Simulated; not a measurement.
Relaxations of different proposals for one formula. [OH2]+. Multiplicity 2 throughout.

Calculation: frozen-core CCSD(T)/def2-TZVP, unrestricted.

```tsv
	start	first stationary point	final structure	point group	ΔE (kcal/mol)
A	bent 150	minimum	same bonds, bent, 110°	C2v	0.0
B	bent 120	minimum	same bonds, bent, 110°	C2v	0.0
C	bent 90	minimum	same bonds, bent, 110°	C2v	0.0
D	linear	saddle of order 2 (D∞h; linear; against the end: sorted bond angles differing by up to 70°)	same bonds, bent, 110°	C2v	0.0
```

A symmetric start tends to keep its symmetry and may stop on a saddle point; such points were followed down their imaginary modes. ΔE is the electronic energy of the final structure above the lowest one found. Bonds are judged by distance (1.2 times the sum of covalent radii, 1.32 for bridging hydrogen, 1.5 where pieces are held stiffly; atoms across a flat four-ring of two O, N, S or halogen bridges, and doubly bridged s-block atoms, are not joined). These are local relaxations, not a global search.
D: Runs at its linear first point give bends that are not degenerate, as for one component of a Π or Δ state.
